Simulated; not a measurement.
Gas-phase electronic energies from the program, PBE0-D4/def2-TZVP geometries. CCSD(T)/CBS adds triple-zeta CCSD(T) − MP2 to the extrapolated MP2 energy (def2 sets, frozen cores). Double bonds are as drawn, so ΔE can hold a change between cis and trans. Each species was taken in one conformer, which may not be the lowest.

Reaction (formal exchange of groups at the Si–C bond): `N/C([SiH3])=C\O` + `O[SiH2]PO` → `OP[SiH2][SiH3]` + `N/C(O)=C\O`

`N/C([SiH3])=C\O`:

```xyz
12

N     0.798    0.454    1.195
C    -0.023    0.122    0.052
Si    0.101   -1.488   -0.846
C    -0.887    1.087   -0.302
O    -0.978    2.250    0.345
H     1.784    0.443    0.964
H     0.661   -0.198    1.957
H    -0.876   -1.514   -1.968
H    -0.171   -2.633    0.070
H     1.475   -1.694   -1.386
H    -1.574    0.997   -1.136
H    -0.308    2.175    1.055
```

`O[SiH2]PO`:

```xyz
9

O    -1.521    0.604    0.672
Si   -0.865    0.132   -0.762
P     1.153   -0.816   -0.369
O     1.510    0.221    0.904
H    -0.878    0.889    1.327
H    -0.656    1.295   -1.667
H    -1.783   -0.839   -1.408
H     0.587   -1.888    0.383
H     2.453    0.403    0.919
```

`OP[SiH2][SiH3]`:

Z-matrix (Å, degrees):
```
Si
P 1 2.261
Si 1 2.342 2 107.5
H 1 1.489 2 112.1 3 -121.5
H 1 1.489 2 108.5 3 118.6
O 2 1.665 1 100.3 3 165.6
H 2 1.426 1 92.5 3 65.7
H 3 1.488 1 110.2 2 -60.2
H 3 1.487 1 110.3 2 59.7
H 3 1.487 1 110.3 2 179.9
H 6 0.960 2 109.1 1 140.7
```

`N/C(O)=C\O`:

Cartesian coordinates in Å:
```
N 1.092 -0.686 -0.287
C 0.138 0.333 -0.127
O 0.537 1.574 -0.556
C -1.047 0.043 0.409
O -1.391 -1.204 0.816
H 1.941 -0.484 0.231
H 1.348 -0.805 -1.261
H -0.175 2.205 -0.411
H -1.827 0.779 0.561
H -0.616 -1.756 0.626
```

```json
{"species": "`N/C([SiH3])=C\\O`", "CCSD(T)/CBS(def2) energy (Eh)": "-499.24168"}
{"species": "`O[SiH2]PO`", "CCSD(T)/CBS(def2) energy (Eh)": "-783.42317"}
{"species": "`OP[SiH2][SiH3]`", "CCSD(T)/CBS(def2) energy (Eh)": "-998.47617"}
{"species": "`N/C(O)=C\\O`", "CCSD(T)/CBS(def2) energy (Eh)": "-284.12814"}
```

Q: Work out ΔE.

A: ΔE = (-998.47617) + (-284.12814) − (-499.24168) − (-783.42317) = 0.06054 Eh = +158.9 kJ/mol.

Largest T1 diagnostic among the species: 0.014.

From PBE to PBE0 (25 % exact exchange), in def2-TZVPP and without D4, ΔE moves by +7.0 kJ/mol.

Wall times of runs on species here (9 to 12 atoms): PBE0-D4/def2-TZVPP single point (4 runs), 1.9 to 4 s each; PBE0-D4/def2-TZVP relaxation (4 runs), 15 to 72 s each; CCSD(T)/def2-TZVPP single point (4 runs), 46 s to 3.2 min each; PBE0-D4/def2-TZVP vibrational analysis (2 runs), 2.2 to 2.4 min each. They ran on 2 to 4 threads of various Arm Neoverse and Intel Xeon processors. The hosts were shared, and the program was a development build.
